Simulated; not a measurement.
No10+, 92 electrons, occupied as [Rn] 5f6. Calculated with a radial shooting solver on a logarithmic mesh with Libxc functionals: scalar-relativistic Kohn-Sham, LB94 model potential, spin-polarised, spherical densities, finite nucleus; open shells are filled with parallel spins first (spin-orbit coupling, left out, can overturn this in heavy ions); Fermi nuclear charge, rms radius 5.9 fm (estimated from 0.836 A^(1/3) + 0.57 fm).

Radial electron density D(r) = 4 pi r^2 rho(r):

```
   r/bohr * D(r) (the largest magnitude, 206, reaches the edge; | marks zero)
0.0007654 |       *
0.0008839 |        *
 0.001021 |          *
 0.001179 |            *
 0.001362 |              *
 0.001585 |                *
 0.001831 |                   *
 0.002114 |                      *
 0.002442 |                        *
  0.00282 |                            *
 0.003256 |                               *
 0.003791 |                                  *
 0.004378 |                                    *
 0.005056 |                                      *
 0.005839 |                                       *
 0.006744 |                                        *
 0.007851 |                                        *
 0.009067 |                                      *
  0.01047 |                                     *
  0.01209 |                                   *
  0.01397 |                                  *
  0.01626 |                                   *
  0.01878 |                                     *
  0.02169 |                                         *
  0.02504 |                                              *
  0.02892 |                                                   *
  0.03367 |                                                      *
  0.03889 |                                                      *
  0.04491 |                                                   *
  0.05186 |                                               *
   0.0599 |                                           *
  0.06917 |                                           *
  0.08053 |                                                *
    0.093 |                                                    *
   0.1074 |                                                     *
    0.124 |                                                 *
   0.1433 |                                         *
   0.1668 |                                   *
   0.1926 |                                   *
   0.2224 |                                      *
   0.2569 |                                        *
   0.2967 |                                   *
   0.3454 |                         *
   0.3989 |                  *
   0.4606 |              *
    0.532 |              *
   0.6144 |             *
   0.7153 |          *
    0.826 |        *
    0.954 |     *
    1.102 |    *
    1.272 |  *
    1.469 | *
    1.711 |*
    1.976 *
    2.282 *
    2.635 *
    3.043 *
    3.543 *
```

D(r) has 4 maxima, at r = 0.00685, 0.0362, 0.103, 0.247 bohr, and minima at 0.0145, 0.0639, 0.178 bohr, inside which lie 1.81, 10.67, 30.17 electrons.

The run behind this took 0.33 s (wall time) on one thread (processor not recorded).
